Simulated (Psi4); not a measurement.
The Psi4 input:
```
memory 2 GB

molecule {
0 2
C     0.00264829   -0.06828774   -0.33519194
C    -0.00792577    0.20437077    1.00315867
F     1.10369101   -0.18963354   -1.05085347
F    -1.08703009   -0.23997814   -1.05790539
N    -0.01689762    0.43571527    2.13871848
}

set {
  basis def2-svp
  reference uhf
  freeze_core true
}

energy('mp3')
print_variables()
```

### Question
Give the SCF-reference <S^2> at the level MP3/def2-SVP (Psi4).

### Answer
0.961

### Question
What is the computed nuclear repulsion energy (MP3/def2-SVP)?

### Answer
148.3478 Eh

### Question
Estimate the MP2 correlation energy that MP3/def2-SVP returns for this input.

### Answer
-0.7249 Eh

The <S^2> and the correlation energy belong to the state on which the SCF converged, which isn't shown to be the lowest. The nuclear repulsion energy follows from the geometry alone.
